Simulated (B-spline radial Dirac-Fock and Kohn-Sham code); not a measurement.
Form factor and incoherent scattering function of Fr⁷⁺

System: the Fr⁷⁺ ion, configuration 1s2 2s2 2p6 3s2 3p6 3d10 4s2 4p6 4d10 4f14 5s2 5p6 5d10 6s2.

Input file task.json (cfg lists n, l and occupation; rrms is the nuclear radius in fm):

```json
{"items": [{
  "Z": 87,
  "q": 7,
  "cfg": [[1, 0, 2], [2, 0, 2], [2, 1, 6], [3, 0, 2], [3, 1, 6], [3, 2, 10], [4, 0, 2], [4, 1, 6], [4, 2, 10], [4, 3, 14], [5, 0, 2], [5, 1, 6], [5, 2, 10], [6, 0, 2]],
  "A": 223,
  "rrms": 5.6951,
  "do": ["scatter"],
  "s": [0.0, 0.05, 0.06, 0.07, 0.09, 0.12, 0.14, 0.18, 0.23, 0.29, 0.36, 0.45, 0.56, 0.71, 0.89, 1.11, 1.4, 1.75, 2.2, 2.76, 3.46, 4.34, 5.44],
  "pz": [0, 0.1, 0.2, 0.3, 0.4, 0.5, 0.6, 0.8, 1.0, 1.2, 1.4, 1.6, 1.8, 2.0, 2.5, 3.0, 4.0, 5.0, 7.0, 10.0, 15.0, 20.0, 30.0, 40.0, 60.0, 100.0],
  "hv_scatter": [2000, 5000, 10000, 30000, 50000, 200000, 500000, 1000000]
}]}
```

Command: `python xray_run.py task.json out`

These are calculated numbers from a radial atomic solver; the model is Dirac-Fock densities. f₀ is the Fourier transform of the spherical electron density, S the Waller-Hartree incoherent function, and s = sin θ/λ. The electron scattering factor follows from the Mott-Bethe formula f_e = 0.023934 Å⁻¹·(Z − f₀)/s².

```
s (Å⁻¹)      f₀       S  f_e (Å)
      0  80.000   0.000        –
   0.05  79.460   0.575   72.186
   0.06  79.226   0.818   51.687
   0.07  78.951   1.097   39.315
   0.09  78.287   1.752   25.745
   0.12  77.026   2.917   16.578
   0.14  76.028   3.774   13.398
   0.18  73.727   5.567    9.805
   0.23  70.440   7.800    7.492
   0.29  66.204  10.369    5.918
   0.36  61.257  13.275    4.754
   0.45  55.352  16.942    3.741
   0.56  49.148  21.197    2.889
   0.71  42.388  26.507    2.118
   0.89  36.128  32.048    1.537
   1.11  30.080  37.349    1.106
    1.4  23.842  42.762    0.771
   1.75  18.696  48.204    0.534
    2.2  15.046  54.089    0.356
   2.76  12.438  59.710    0.234
   3.46   9.676  64.371    0.155
   4.34   6.972  68.144    0.102
   5.44   5.236  71.300    0.066
```

f₀ starts at the number of electrons, 80, and has fallen to half at s ≈ 0.78 Å⁻¹. The sum of ⟨r²⟩ over the electrons is 29.60 bohr². For an ion f_e diverges as s goes to zero, because of the net charge.
